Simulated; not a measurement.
`[CH3][AlH][B](F)[GeH3]` + `O[CH2][GaH2]` → `[CH3][AlH][CH2][GaH2]` + `O[B](F)[GeH3]`  (redistribution)

Program: an electronic-structure code. Geometries: PBE0-D4/def2-TZVP. ΔE: electronic, gas phase. CCSD(T)/CBS is the MP2 limit (def2-TZVPP, def2-QZVPP) plus CCSD(T) − MP2 in def2-TZVPP, frozen cores. DFT in def2-TZVPP. For Ga, Ge outer-core shells are correlated without core-valence functions, which leaves a few kJ/mol of doubt a bond. Scalar relativity is left out up to krypton. One conformer a species, not always the lowest.

```
          level  ΔE (kJ/mol)
            PBE       -326.9
CCSD/def2-TZVPP       -338.9
```

Task: What does CCSD(T)/CBS give? (Best estimate.)

Result: Computed: -341.9 kJ/mol. The listed levels differ from it by 15.0, 3.0 kJ/mol.

Largest T1 diagnostic among the species: 0.013.

From PBE to PBE0 (25 % exact exchange), in def2-TZVPP and without D4, ΔE moves by −7.3 kJ/mol. In def2-TZVPP, CCSD(T) changes the Hartree–Fock value by −5.6 kJ/mol (the triples alone add −1.8 kJ/mol) and MP2 changes it by −23.3 kJ/mol.

CCSD(T)/CBS has its own doubt, a few kJ/mol and more with outer-core shells, so smaller differences from it don't rank the levels.

Wall times of runs on species here: CCSD(T)/def2-TZVPP single point (4 runs), 6.5 s to 5.4 min each. They ran on 2 to 4 threads of various AMD EPYC, Arm Neoverse and Intel Xeon processors, plus one NVIDIA H100 GPU for one of the runs. Shared hosts and GPUs; development build.
